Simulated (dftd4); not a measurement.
C3H7Si, charge +1, singlet, geometry from GFN2-xTB (a state made from the parent by changing its charge); D4 for blyp (dftd4).

Input for dftd4:
```
$ dftd4 mol.xyz --func blyp --charge 1 --json dftd4.json --noedisp --property

# file mol.xyz
11

C      0.11008184    -1.24403197     0.51600597
C      1.21992691    -0.18829585     0.21906911
Si    -0.09074557     1.02551324    -0.42536765
C     -1.16186206    -0.46789349     0.05310847
H      0.06694008    -1.50207124     1.56988077
H      0.25692331    -2.15790036    -0.05177896
H      1.96256275    -0.52504064    -0.50385796
H      1.77426284     0.12497760     1.10343330
H     -0.20921425     2.36432469    -0.98068673
H     -1.88910843    -0.30506467     0.84817331
H     -1.70080852    -0.95508292    -0.75911796
```

The log (banner, timings and long lists left out):

```
                    ____  _____ _____     ____  _  _
      -------------|  _ \|  ___|_   _|---|  _ \| || |------------
     |             | | | | |_    | | ___ | | | | || |_           |
     |             | |_| |  _|   | ||___|| |_| |__   _|          |
     |             |____/|_|     |_|     |____/   |_|            |
     |             ===================================           |
     |            E. Caldeweyher, S. Ehlert & S. Grimme          |
     |          Mulliken Center for Theoretical Chemistry        |
     |                    University of Bonn                     |
      -----------------------------------------------------------

Rational (Becke-Johnson) damping: blyp-D4-ATM
---------------------
  s6         1.0000
  s8         2.3408
  s9         1.0000
  a1         0.4449
  a2         4.0933
 alp        16.0000
--------------------

Atomic data, radii in Ångström:
------------------------------------------------------
   Z          R(cov)      r4/r2   hardness         EN
------------------------------------------------------
   6 C        1.0000     1.6431     0.4220     2.5500
  14 Si       1.3867     2.5839     0.3054     1.9000
   1 H        0.4267     1.0622     0.4726     2.2000
------------------------------------------------------

Atomic reference systems (in atomic units):
----------------------------------------------------------------------------
   Z        #      CN     q+Z       C6(AA)   #      CN     q+Z       C6(AA)
----------------------------------------------------------------------------
   6 C      1  0.0000  6.0000      49.3833   2  0.9189  5.8288      52.1688
            3  1.9079  5.8579      35.6972   4  2.8312  5.7775      35.8445
            5  3.7487  5.7435      28.6317   6  2.9183  5.8956      32.2504
            7  0.8556  6.2103      25.6194
  14 Si     1  0.0000 14.0000     321.4498   2  0.8915 14.0165     270.4983
            3  1.8234 13.9936     236.2774   4  2.8003 13.9692     228.3542
            5  3.6668 13.9341     158.2713
   1 H      1  0.0000  1.0000       7.6362   2  0.8942  1.0000       3.0374
----------------------------------------------------------------------------

Atomic properties (in atomic units):
----------------------------------------------------------------------------
     #    Z              CN          q      C6(AA)        C8(AA)   alpha(0)
----------------------------------------------------------------------------
     1    6 C        4.1153    -0.0951     24.8945      719.9917     7.1757
     2    6 C        3.7109    -0.1265     25.7838      745.7115     7.3411
     3   14 Si       2.9932     0.2017    209.2771    14968.8904    30.7734
     4    6 C        3.7109    -0.1265     25.7838      745.7115     7.3411
     5    1 H        0.9250     0.1641      1.3001       15.7166     1.7831
     6    1 H        0.9250     0.1641      1.3001       15.7166     1.7831
     7    1 H        0.9246     0.1680      1.2763       15.4288     1.7667
     8    1 H        0.9246     0.1680      1.2763       15.4288     1.7667
     9    1 H        0.9206     0.1462      1.4178       17.1395     1.8622
    10    1 H        0.9246     0.1680      1.2763       15.4288     1.7667
    11    1 H        0.9246     0.1680      1.2763       15.4288     1.7667
----------------------------------------------------------------------------

Molecular properties (in atomic units):
----------------------------------------
 molecular C6                1379.7964
 molecular C8               52231.4858
----------------------------------------

Dispersion energy:      -1.5894501172399E-02 Eh

[Info] JSON dump of results written to 'dftd4.json'
```
